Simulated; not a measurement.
Start from `BC1=CC1` and change one atom or group to get `S[SiH2]C1=CC1`.

PBE0-D4/def2-TZVP geometries, multiplicity 1. Each molecule was computed in one conformer, which needn't be the lowest.

| property | `BC1=CC1` |
| --- | --- |
| size of the dipole moment (PBE/def2-TZVPP) / D | 2.19 |
| HOMO energy (PBE/def2-TZVPP) / eV | -6.65 |
| HOMO–LUMO gap (B3LYP/def2-TZVPP) / eV | 7.31 |
| LUMO energy (PBE/def2-TZVPP) / eV | -1.09 |
| HOMO energy (B3LYP/def2-TZVPP) / eV | -7.61 |
| HOMO–LUMO gap (PBE/def2-TZVPP) / eV | 5.57 |

Question: What does the change do to each property? (An estimate is asked.)

Answer: Computed: 
| property | `S[SiH2]C1=CC1` | shift |
| --- | --- | --- |
| size of the dipole moment (PBE/def2-TZVPP) / D | 1.55 | -0.64 |
| HOMO energy (PBE/def2-TZVPP) / eV | -6.18 | 0.47 |
| HOMO–LUMO gap (B3LYP/def2-TZVPP) / eV | 5.97 | -1.34 |
| LUMO energy (PBE/def2-TZVPP) / eV | -1.90 | -0.81 |
| HOMO energy (B3LYP/def2-TZVPP) / eV | -7.10 | 0.51 |
| HOMO–LUMO gap (PBE/def2-TZVPP) / eV | 4.28 | -1.29 |

With PBE0 the HOMO rises by 0.50 eV and the LUMO falls by 0.88 eV, so the gap narrows by about 1.38 eV. PBE moves the HOMO by 0.47 eV and ωB97M-V by 0.55 eV. Dipoles are sizes alone; their direction can turn.

B3LYP here is the variant with VWN-RPA as its local correlation; programs differ in this.

Positive LUMOs are unbound, so they and the gaps depend on the basis.

Wall-clock times of runs on species here (9 to 11 atoms): PBE0-D4/def2-TZVPP single point (2 runs), 1.1 to 1.6 s each on 2 to 4 threads; B97M-V/def2-TZVPP single point, 3.8 s on 2 threads; PBE0-D4/def2-TZVP relaxation (2 runs), 12 to 14 s each on 2 to 4 threads; PBE0-D4/def2-TZVP vibrational analysis, 60 s on 2 threads. They ran on AMD EPYC 9R45 or Intel Xeon Platinum 8581C. The hosts were shared, and the program was a development build.
